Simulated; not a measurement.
A nudged elastic band was laid between two geometries of Cl3GeH + H3P (9 atoms, charge 0, multiplicity 1).

These are results of RKS BLYP-D4/def2-SVP, not measurements.

| Item | Value |
| --- | --- |
| movable images | 5 |
| climbing image | yes |
| spring | 5.0 eV/Å² |
| optimiser | quadratic models (default) |
| start path | through a guess of the saddle point |
| force threshold | 0.03 eV/Å |
| iteration limit | 60 |
| end points | relaxed |

First end point:

```xyz
9
Properties=species:S:1:pos:R:3
Ge 0.538 -0.089 -0.279
H 0.727 -0.230 1.247
Cl 2.461 0.178 -1.258
Cl -0.717 1.630 -0.733
Cl -0.410 -1.874 -1.092
P -3.243 0.237 1.490
H -2.747 -0.798 0.620
H -3.736 -0.721 2.451
H -1.978 0.355 2.174
```

Last end point:

```xyz
9
Properties=species:S:1:pos:R:3
Ge -0.728 -0.138 -0.694
H 0.211 0.382 2.990
Cl 1.246 -0.050 0.255
Cl -0.852 1.496 -2.142
Cl -0.832 -2.022 -1.807
P -2.414 0.123 0.926
H -3.393 -0.397 0.005
H -2.133 -1.184 1.463
H -0.209 0.479 3.624
```

**Question.** Which bonds break or form, and what moves?

**Answer.** Bonds broken: Ge1–H2, P6–H9. Bonds formed: Ge1–P6, H2–H9. Cl3GeH + H3P becomes Cl3GeH2P + H2.

**Question.** Give the energies along the band, and the barrier.

**Answer.** The forces met the threshold. The highest image is number 3 of 0 to 6, 277.0 kJ/mol above the first end and 291.0 kJ/mol above the last; the last end lies 14.0 kJ/mol below the first. Neighbouring images differ by up to 2.9 eV, so the band resolves the path poorly. A vibrational analysis at the climbing image gives 2 clearly imaginary modes (1710i, 147i cm⁻¹): a point of higher order, so a lower path passes nearby. The orbitals stay closed-shell, which can raise the energy where a bond breaks towards radicals; this wasn't checked here.

```json
{"image": "0", "path coordinate (Å)": "0.00", "energy (kJ/mol)": "0.0", "Ge1–H2 (Å)": "1.54", "P6–H9 (Å)": "1.44", "Ge1–P6 (Å)": "4.19"}
{"image": "1", "path coordinate (Å)": "1.90", "energy (kJ/mol)": "0.0", "Ge1–H2 (Å)": "1.54", "P6–H9 (Å)": "1.44", "Ge1–P6 (Å)": "4.26"}
{"image": "2", "path coordinate (Å)": "3.81", "energy (kJ/mol)": "-0.1", "Ge1–H2 (Å)": "1.54", "P6–H9 (Å)": "1.44", "Ge1–P6 (Å)": "4.18"}
{"image": "3", "path coordinate (Å)": "5.71", "energy (kJ/mol)": "277.0", "Ge1–H2 (Å)": "1.80", "P6–H9 (Å)": "1.72", "Ge1–P6 (Å)": "2.76"}
{"image": "4", "path coordinate (Å)": "7.04", "energy (kJ/mol)": "49.4", "Ge1–H2 (Å)": "2.66", "P6–H9 (Å)": "2.35", "Ge1–P6 (Å)": "2.45"}
{"image": "5", "path coordinate (Å)": "8.37", "energy (kJ/mol)": "-7.5", "Ge1–H2 (Å)": "3.46", "P6–H9 (Å)": "3.02", "Ge1–P6 (Å)": "2.37"}
{"image": "6", "path coordinate (Å)": "9.70", "energy (kJ/mol)": "-14.0", "Ge1–H2 (Å)": "3.84", "P6–H9 (Å)": "3.50", "Ge1–P6 (Å)": "2.35"}
```

**Question.** What is the geometry of the highest image?

**Answer.** 
```xyz
9
Properties=species:S:1:pos:R:3
Ge -0.224 -0.102 0.004
H 0.188 0.463 1.661
Cl 1.956 0.038 -0.421
Cl -1.009 1.597 -1.150
Cl -0.536 -2.189 -0.695
P -2.517 -0.168 1.545
H -3.348 0.340 0.504
H -2.745 -1.570 1.429
H -0.871 0.278 1.743
```

Run time: 4 min on 4 threads of Arm Neoverse V1, on a shared host, peak memory 0.3 GiB.
